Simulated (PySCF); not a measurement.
A PySCF script (with the pyscf-properties extension) for the NMR shieldings of `C=CC1=C[C@@H](Br)[Si@@H](F)C1`, C₆H₈BrFSi, on a GFN2-xTB geometry:

```python
import basis_set_exchange as bse
import numpy as np
from pyscf import gto, dft
from pyscf.prop import nmr

atoms = """
C     2.509744   -1.426183    0.122719
C     1.699418   -0.776138   -0.706238
C     0.457075   -0.129486   -0.332515
C    -0.304981    0.510255   -1.228879
C    -1.570079    1.143433   -0.781780
Br   -3.111648    0.305851   -1.743850
Si   -1.633761    0.841378    1.108368
F    -2.881476   -0.071091    1.554999
C    -0.016728   -0.150302    1.101265
H     3.416366   -1.888247   -0.227501
H     2.303172   -1.527323    1.174391
H     1.953808   -0.706271   -1.756301
H    -0.046857    0.556232   -2.276907
H    -1.631137    2.185579   -1.092523
H    -1.743800    2.050146    1.902154
H     0.751277    0.276991    1.745797
H    -0.157391   -1.182796    1.426892
"""
names = dict.fromkeys(["C", "Br", "Si", "F", "H"], "pcSseg-1")
basis = {el: gto.basis.parse(bse.get_basis(n, elements=[el], fmt="nwchem")) for el, n in names.items()}
mol = gto.M(atom=atoms, basis=basis, charge=0, verbose=0)
mf = dft.RKS(mol, xc="PBE0")
mf.grids.level = 2
mf.grids.alignment = dft.numint.BLKSIZE   # the property module wants whole blocks of grid points
mf.conv_tol = 1e-9
mf.kernel()

calc = nmr.RKS(mf)   # GIAO
C = mf.mo_coeff
Co = C[:, mf.mo_occ > 0]
resp = mf.gen_response(singlet=True, hermi=2)
def vind(x):   # induced exchange potential for any number of trial vectors
    d = np.einsum("pi,xij,qj->xpq", C, 2 * x.reshape(-1, C.shape[1], Co.shape[1]), Co, optimize=True)
    return np.einsum("xpq,pi,qj->xij", resp(d - d.transpose(0, 2, 1)), C, Co, optimize=True).ravel()
mo1, _ = nmr.rhf.solve_mo1(calc, with_cphf=vind)
sigma = calc.kernel(mo1)
for i, s in enumerate(sigma):   # ppm
    w = np.linalg.eigvalsh((s + s.T) / 2)
    print("%2d %-2s iso %8.1f  s11 %8.1f  s22 %8.1f  s33 %8.1f" % (i, mol.atom_pure_symbol(i), w.mean(), *w))
```

Problem. What does it print?

Solution. 
```
 0 C  iso     61.8  s11    -44.7  s22     60.9  s33    169.2
 1 C  iso     42.6  s11    -70.6  s22     48.8  s33    149.5
 2 C  iso     38.5  s11    -63.3  s22     40.0  s33    138.8
 3 C  iso     43.6  s11    -49.3  s22     54.4  s33    125.6
 4 C  iso    138.0  s11    105.5  s22    144.1  s33    164.4
 5 Br iso   2138.0  s11   1468.0  s22   1932.8  s33   3013.2
 6 Si iso    327.0  s11    287.6  s22    326.6  s33    366.9
 7 F  iso    363.3  s11    345.7  s22    355.6  s33    388.8
 8 C  iso    168.9  s11    158.4  s22    166.6  s33    181.6
 9 H  iso     26.1  s11     24.3  s22     24.8  s33     29.1
10 H  iso     26.1  s11     22.9  s22     24.3  s33     31.2
11 H  iso     24.9  s11     22.5  s22     23.2  s33     28.9
12 H  iso     25.5  s11     22.4  s22     24.9  s33     29.3
13 H  iso     27.4  s11     21.1  s22     26.7  s33     34.3
14 H  iso     26.2  s11     22.9  s22     23.5  s33     32.2
15 H  iso     30.1  s11     25.2  s22     28.6  s33     36.7
16 H  iso     29.8  s11     25.4  s22     28.3  s33     35.8
```

These numbers come from an equivalent density-fitted implementation of the same equations, which agrees with the script to about 0.01 ppm for H and up to a few tenths of a ppm for heavy atoms, so last digits may differ.

Relativistic effects, spin–orbit coupling among them, are left out; they matter for Br and for the light atoms bonded to it.

Size and cost of the density-fitted run: 224 basis functions, 68 s wall time on 1 thread of an Arm Neoverse V1, shared host; peak memory 1.1 GiB.
